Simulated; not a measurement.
The numbers below are computed, except where a source is named.
Correlation energies from several functionals, in hartree. Species: Ar [Ar]; N [He] 2s2 2p3; P4+ [Ne] 3s1; Tl2+ [Xe] 4f14 5d10 6s1; Am [Rn] 5f7 7s2. Code: a radial shooting solver on a logarithmic mesh with Libxc functionals. Model: non-relativistic Kohn-Sham, PBE, spin-polarised, spherical densities, point nucleus. Every spin shell is full or empty, so the densities are truly spherical. Functionals are evaluated on that one density, not self-consistently.

| functional | Ar | N | P4+ | Tl2+ | Am |
|---|---|---|---|---|---|
| PW92 | -1.4238 | -0.42616 | -0.93642 | -8.3462 | -10.017 |
| Wigner | -0.92992 | -0.26713 | -0.55047 | -4.2791 | -5.0428 |
| Chachiyo | -1.3980 | -0.41254 | -0.92096 | -8.2560 | -9.9052 |
| PBEsol | -0.81722 | -0.21466 | -0.48277 | -5.4976 | -6.6658 |
| LYP | -0.75141 | -0.19242 | -0.46530 | -4.3363 | -5.1573 |
| AM05 | -1.2937 | -0.37988 | -0.84554 | -7.8701 | -9.4709 |
| OP (B88) | -0.72581 | -0.19313 | -0.45209 | -4.2585 | -5.0639 |
| TPSS | -0.70890 | -0.18346 | -0.40857 | -4.9123 | -5.9702 |
| revTPSS | -0.72611 | -0.19172 | -0.41771 | -4.9513 | -6.0185 |
| r2SCAN | -0.69854 | -0.18149 | -0.40933 | -4.9532 | -6.0531 |
| B95 | -0.81605 | -0.19051 | -0.49680 | -6.1055 | -7.4560 |
| Tao-Mo | -0.65019 | -0.15232 | -0.36944 | -4.8075 | -5.8558 |

Cost: 5 timed runs behind this took 0.15 to 0.49 s of wall time each (median 0.19 s), on one thread (processor not recorded).
